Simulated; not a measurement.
Isoelectronic series with 6 electrons, each ion in its NIST ground configuration. Calculated with a radial shooting solver on a logarithmic mesh with Libxc functionals: Dirac Kohn-Sham, BLYP, spin-unpolarised, spherical densities, finite nucleus; open shells are shared between the two j in proportion to 2j + 1; Fermi nuclear charge, rms radius of each element as measured or else 0.836 A^(1/3) + 0.57 fm. Total energies (hartree) and mean radii <r> (bohr):

| ion | configuration | E (hartree) | 2p3/2 | 2p1/2 |
|---|---|---|---|---|
| Ho61+ | [He] 2s2 2p2 | -6942.4007 | 0.07621 | 0.06964 |
| Tm63+ | [He] 2s2 2p2 | -7401.7237 | 0.07381 | 0.06702 |
| Lu65+ | [He] 2s2 2p2 | -7879.1716 | 0.07154 | 0.06453 |
| Ta67+ | [He] 2s2 2p2 | -8375.4294 | 0.06940 | 0.06217 |
| Re69+ | [He] 2s2 2p2 | -8890.9608 | 0.06737 | 0.05991 |
| Ir71+ | [He] 2s2 2p2 | -9426.3912 | 0.06546 | 0.05776 |
| Au73+ | [He] 2s2 2p2 | -9982.3971 | 0.06363 | 0.05571 |
| Tl75+ | [He] 2s2 2p2 | -10559.6939 | 0.06190 | 0.05374 |
| Bi77+ | [He] 2s2 2p2 | -11159.0579 | 0.06025 | 0.05185 |
| At79+ | [He] 2s2 2p2 | -11781.4058 | 0.05868 | 0.05003 |
| Fr81+ | [He] 2s2 2p2 | -12427.2612 | 0.05718 | 0.04828 |

Cost: 11 timed runs behind this took 0.02 to 0.03 s of wall time each (median 0.03 s), on one thread (processor not recorded).
